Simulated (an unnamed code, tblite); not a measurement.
Spin states of trans-Ru(SnMe3)2(CO)4 (C10H18O4RuSn2), each relaxed with PBE-D4/def2-SVP in the unnamed code. Electronic energies in the gas phase.

In the def2 sets Ru, Sn take a core potential; there is no spin–orbit coupling. The xTB rows come from tblite. B3LYP takes the VWN-RPA correlation. Correlated methods freeze 22 core orbitals; core or outer-core shells of Ru, Sn are correlated, in sets that lack core-valence functions. The rows differ in basis, and correlated rows in double-zeta sets carry the largest basis error. Single mean-field runs in def2-TZVP are fitted with def2-universal-jkfit. The name describes the singlet; other states may take another shape.

Singlet geometry:

```csv
atom,x (Å),y (Å),z (Å)
Ru1,-0.0083,0.0029,0.0014
Sn2,0.3437,1.9069,-1.9359
C3,2.3383,1.7496,-2.8138
C4,-1.1314,1.7037,-3.5344
C5,0.1457,3.9042,-1.0719
H6,2.4665,2.5279,-3.5922
H7,2.4786,0.7526,-3.2744
H8,3.1085,1.8934,-2.0313
H9,-1.0441,0.7094,-4.0132
H10,-2.1543,1.8154,-3.1259
H11,-0.9606,2.4881,-4.2982
H12,-0.8601,4.0309,-0.6265
H13,0.9078,4.0528,-0.2824
H14,0.2899,4.6699,-1.8598
Sn15,-0.3459,-1.9057,1.9367
C16,-0.2914,-3.8970,1.0381
C17,1.2313,-1.7963,3.4444
C18,-2.2745,-1.6695,2.9358
H19,-0.4324,-4.6672,1.8222
H20,0.6834,-4.0644,0.5402
H21,-1.0987,-3.9967,0.2867
H22,2.2201,-1.9554,2.9724
H23,1.2253,-0.8045,3.9363
H24,1.0675,-2.5800,4.2105
H25,-2.3395,-0.6747,3.4174
H26,-3.0965,-1.7649,2.2001
H27,-2.3915,-2.4536,3.7100
C28,1.3774,0.8635,1.0387
O29,2.2090,1.3841,1.6564
C30,-1.3952,-0.8558,-1.0361
O31,-2.2281,-1.3746,-1.6533
C32,1.3184,-1.1203,-0.8446
O33,2.1123,-1.7966,-1.3510
C34,-1.3370,1.1241,0.8468
O35,-2.1343,1.7978,1.3511
```

Triplet geometry:

Cartesian coordinates in Å:
```
Ru 0.0282 -0.0055 0.0282
Sn 1.2618 -1.8407 -1.5854
C 0.3379 -1.7204 -3.5538
C 3.3802 -1.3369 -1.6627
C 0.9366 -3.8026 -0.6953
H 0.8180 -2.4579 -4.2281
H 0.4646 -0.7030 -3.9692
H -0.7416 -1.9481 -3.4689
H 3.5100 -0.3182 -2.0738
H 3.8101 -1.3767 -0.6441
H 3.9017 -2.0680 -2.3127
H 1.3833 -3.8382 0.3161
H -0.1497 -3.9994 -0.6207
H 1.4089 -4.5737 -1.3366
Sn -1.2726 1.8417 1.5742
C -0.8227 3.8097 0.7555
C -3.4085 1.4212 1.5035
C -0.4824 1.6403 3.5951
H -1.3178 4.5824 1.3773
H -1.1927 3.8793 -0.2847
H 0.2715 3.9741 0.7642
H -3.7695 1.5030 0.4609
H -3.6046 0.3990 1.8780
H -3.9431 2.1568 2.1376
H -0.6772 0.6207 3.9773
H 0.6087 1.8239 3.5841
H -0.9753 2.3836 4.2536
C -1.5521 -1.1471 -0.0040
O -2.4366 -1.9110 0.1017
C 1.6082 1.1361 0.0612
O 2.4954 1.8970 -0.0393
C -0.3122 1.1156 -1.5303
O -0.3790 1.8611 -2.4340
C 0.3693 -1.1274 1.5854
O 0.4434 -1.8708 2.4896
```

Run but left out: HF/def2-SVP, MP2/def2-SVP (triplet: ⟨S²⟩ 2.30, where a pure state has 2.00).

Only these spin states were relaxed.

```tsv
level	triplet − singlet (kcal/mol)	lowest of these	remarks
GFN1-xTB	60.4	singlet	–
PBE-D4/def2-TZVP	57.9	singlet	–
r2SCAN-D4/def2-TZVP	61.0	singlet	–
B3LYP-D4/def2-TZVP	65.4	singlet	–
PBE0-D4/def2-TZVP	67.9	singlet	–
BHLYP-D4/def2-TZVP	76.0	singlet	–
B2PLYP/def2-TZVP	73.5	singlet	test for broken spin undecided (singlet)
RPA@PBE/def2-SVP	72.2	singlet	test for broken spin undecided (singlet)
```

```csv
state,donor atoms,mean metal–ligand distance (Å),range (Å),Mulliken spin on the metal (PBE0)
singlet,6,2.202,1.93–2.74,0
triplet,6,2.212,1.95–2.74,0.03
```

⟨S²⟩ at PBE0-D4/def2-SVP: singlet 0.00 (pure 0.00). The unpaired electrons of the triplet sit mostly on the ligands.

The xTB methods have no spin-polarisation term.

Time and hardware: 18 timed runs behind this (inputs of 35 atoms), on 1 to 2 threads of AMD EPYC 7R13, plus one NVIDIA H100 GPU for 16 of the runs. For example: PBE-D4/def2-TZVP single point in the unnamed code (2 runs), 4.6 to 8 s each on one NVIDIA H100 GPU, with 2 threads; PBE0-D4/def2-TZVP single point in the unnamed code (2 runs), 5.5 to 7.5 s each on one NVIDIA H100 GPU, with 2 threads; B3LYP-D4/def2-TZVP single point in the unnamed code (2 runs), 4.7 to 12 s each on one NVIDIA H100 GPU, with 2 threads; r2SCAN-D4/def2-TZVP single point in the unnamed code (2 runs), 6 to 13 s each on one NVIDIA H100 GPU, with 2 threads; PBE-D4/def2-SVP relaxation in the unnamed code (2 runs), 20 to 36 s each on one NVIDIA H100 GPU, with 2 threads. Each time covers all that its run computed. The hosts and some GPUs were shared with other jobs. The unnamed code was a development build.
